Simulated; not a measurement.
Reaction (substitution at a C–Al bond): `[CH3][AlH][Br]` + `O[Si]Cl` → `CO[Si]Cl` + `[AlH2][Br]`

Computed with an electronic-structure code on PBE0-D4/def2-TZVP structures; ΔE is electronic, products minus reactants. CBS: MP2 limit from def2 TZ/QZ plus the TZ coupled-cluster correction, frozen cores. This one scheme is used for every species. Functionals use def2-TZVPP. For Br outer-core shells are correlated without core-valence functions, which leaves a few kJ/mol of doubt a bond. Scalar relativity is left out up to krypton. Each species was taken in one conformer, which may not be the lowest.

```csv
level,ΔE (kJ/mol)
PBE-D4,97.8
revPBE-D4,93.8
r2SCAN0-D4,102.2
revPBE,99.9
BHLYP,93.4
MP2/def2-TZVPP,104.1
HF/def2-QZVPP,84.8
HF/CBS(def2),84.8
```

Problem. What does CCSD(T)/CBS give? (Estimate.)

Solution. The program gave: +100.9 kJ/mol. The listed levels differ from it by -3.1, -7.1, 1.3, -1.0, -7.5, 3.2, -16.1, -16.1 kJ/mol.

Largest T1 diagnostic among the species: 0.014.

At CCSD(T), def2-SVP lies −22.6 kJ/mol from the extrapolated value and def2-TZVPP −3.1 kJ/mol. In def2-TZVPP, CCSD(T) changes the Hartree–Fock value by +12.5 kJ/mol (the triples alone add +0.4 kJ/mol) and MP2 changes it by +18.7 kJ/mol.

CCSD(T)/CBS has its own doubt, a few kJ/mol and more with outer-core shells, so smaller differences from it don't rank the levels.

Wall times of runs on species here (4 to 7 atoms): revPBE-D4/def2-TZVPP single point (4 runs), 0.8 to 2.4 s each; CCSD(T)/def2-SVP single point (4 runs), 0.55 to 2.1 s each; PBE0-D4/def2-TZVP relaxation (4 runs), 7 to 24 s each; PBE0-D4/def2-TZVP vibrational analysis (4 runs), 26 to 85 s each. They ran on 2 threads of AMD EPYC 7R13 (where recorded). Some hosts were shared with other jobs. The program was a development build.
